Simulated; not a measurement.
A set of 12 reactions (group exchange), with CCSD(T)/CBS values in kJ/mol:

```
                                                                     reaction      ΔE
            `N[SiH2]C[SiH2]Cl` + `BC(F)Cl` → `BC(F)(Cl)[SiH2]N` + `C[SiH2]Cl`     7.2
             `C[Si](F)(F)CO` + `C[SiH](C)C` → `C[Si](C)(C)C[Si](C)(F)F` + H₂O  -137.5
                                    `CB(F)BC=N` + SiH₄ → `N=CB[SiH3]` + `CBF`    -2.7
                    `FCNCF` + `[BH2][GaH][CH3]` → `[BH2][GaH][CH2]CF` + `NCF`   -12.0
                          `C[Se]C(F)(F)F` + `OBO` → `OB(O)[Se]C(F)(F)F` + CH₄   -95.1
`[CH3][Ga]([SiH3])[SH]` + `CC[SiH2]O` → `CC[SiH](O)[SiH3]` + `[CH3][GaH][SH]`    27.5
                          `O=CCB(F)F` + `CC[SiH3]` → `FB(F)[SiH3]` + `CCCC=O`    56.3
               `CC(=O)O[SiH2]F` + `O[SiH2]F` → `O[SiH](F)[SiH2]F` + `CC(=O)O`   123.5
                `[SiH3]O[Si]O[SiH3]` + `NCS` → `NC([SiH3])S` + `O[Si]O[SiH3]`    98.6
                      `[SiH3][SiH2]BC=S` + `C=C` → `C=CB[SiH2][SiH3]` + `C=S`    15.2
                                        `FBB(F)F` + `C=O` → `O=CB(F)F` + `BF`   -16.1
                `C/C=C(\F)[SeH]` + `CBN[SiH3]` → `CCBN[SiH3]` + `C=C(F)[SeH]`    20.3
```

Gas-phase electronic energies from the program, PBE0-D4/def2-TZVP geometries. CBS: MP2 limit from def2 TZ/QZ plus the TZ coupled-cluster correction, frozen cores. This one scheme is used for every species. DFT in def2-TZVPP. B3LYP here is the variant with VWN-RPA as its local correlation; programs differ in this. For Ga, Se outer-core shells are correlated without core-valence functions, which leaves a few kJ/mol of doubt a bond. Scalar relativity is left out up to krypton. Each species was taken in one conformer, which may not be the lowest. Close contacts that the SMILES don't draw, and that count in the energies: Cl···B 2.15 Å in `BC(F)Cl`; Cl···B 2.10 Å in `BC(F)(Cl)[SiH2]N`; S···B 2.18 Å in `[SiH3][SiH2]BC=S`.

(1) Give the mean, mean absolute and largest difference (level minus CCSD(T)/CBS, kJ/mol) for: PBE-D4, ωB97M-V, r2SCAN, PBE0, B3LYP, HF/def2-TZVPP, MP2/def2-TZVPP, SCS-MP2/def2-TZVPP, CCSD(T)/def2-TZVPP, HF/def2-QZVPP, MP2/def2-QZVPP, HF/CBS(def2), MP2/CBS(def2), CCSD/CBS(def2). (Estimate.)

The largest T1 diagnostic in the set is 0.020, for `[SiH3][SiH2]BC=S` (customary mark 0.02).

CCSD(T)/CBS is a level of theory with its own doubt, and the functionals carry their triple-zeta basis error, so these figures describe this set and don't rank the functionals.

## Answers

(1) The program gave:
```json
{"level": "PBE-D4", "mean": "-0.9", "mean absolute": "9.5", "largest": "-31.1"}
{"level": "ωB97M-V", "mean": "0.7", "mean absolute": "2.3", "largest": "7.0"}
{"level": "r2SCAN", "mean": "1.6", "mean absolute": "5.4", "largest": "15.3"}
{"level": "PBE0", "mean": "0.7", "mean absolute": "5.9", "largest": "-21.3"}
{"level": "B3LYP", "mean": "3.2", "mean absolute": "6.4", "largest": "31.0"}
{"level": "HF/def2-TZVPP", "mean": "5.1", "mean absolute": "12.7", "largest": "-37.6"}
{"level": "MP2/def2-TZVPP", "mean": "1.0", "mean absolute": "3.1", "largest": "9.8"}
{"level": "SCS-MP2/def2-TZVPP", "mean": "1.9", "mean absolute": "3.8", "largest": "10.2"}
{"level": "CCSD(T)/def2-TZVPP", "mean": "0.3", "mean absolute": "1.2", "largest": "5.2"}
{"level": "HF/def2-QZVPP", "mean": "5.6", "mean absolute": "13.4", "largest": "-37.9"}
{"level": "MP2/def2-QZVPP", "mean": "1.0", "mean absolute": "3.4", "largest": "9.5"}
{"level": "HF/CBS(def2)", "mean": "5.7", "mean absolute": "13.5", "largest": "-37.9"}
{"level": "MP2/CBS(def2)", "mean": "0.7", "mean absolute": "3.7", "largest": "-10.5"}
{"level": "CCSD/CBS(def2)", "mean": "0.5", "mean absolute": "2.1", "largest": "-7.9"}
```

Wall-clock times of runs on species here (3 to 23 atoms): PBE-D4/def2-TZVPP single point (48 runs), 0.25 to 7.5 s each on 2 to 6 threads, plus one NVIDIA H100 GPU for 4 of the runs; B97M-V/def2-TZVPP single point (32 runs), 0.55 to 19 s each on 2 to 6 threads, plus one NVIDIA H100 GPU for one of the runs; wB97M-V/def2-TZVPP single point (48 runs), 0.55 to 24 s each on 2 to 6 threads, plus one NVIDIA H100 GPU for 4 of the runs; MP2/def2-QZVPP single point (37 runs), 3.6 to 52 s each on 2 to 6 threads, plus one NVIDIA H100 GPU for 4 of the runs; PBE0-D4/def2-TZVP relaxation (48 runs), 0.8 s to 2.4 min each on 2 to 6 threads, plus one NVIDIA H100 GPU for 4 of the runs; PBE0-D4/def2-TZVP vibrational analysis (31 runs), 0.8 s to 4.9 min each on 2 to 4 threads. They ran on various AMD EPYC, Arm Neoverse and Intel Xeon processors (where recorded). Some hosts and some GPUs were shared, so the times are rough. The program was a development build.
